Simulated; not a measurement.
System: InO, charge 0, multiplicity 2. SMILES: [O]=[In]

Atoms: In1, O2. Bonds: In1-O2.

Optimised bond lengths (Å) and angles (degrees) at several levels: PBE/def2-TZVP with the program; r2SCAN/def2-TZVP with the program; B3LYP-D3(BJ)/def2-TZVP with the program; PBE0/def2-TZVP with the program; wB97X-V/def2-TZVP with the program.

| coordinate | PBE/def2-TZVP | r2SCAN/def2-TZVP | B3LYP-D3(BJ)/def2-TZVP | PBE0/def2-TZVP | wB97X-V/def2-TZVP |
|---|---|---|---|---|---|
| In1-O2 | 1.921 | 1.913 | 1.943 | (withheld) | 1.933 |

What belongs in the gaps?


- In1-O2, PBE0/def2-TZVP: 1.924
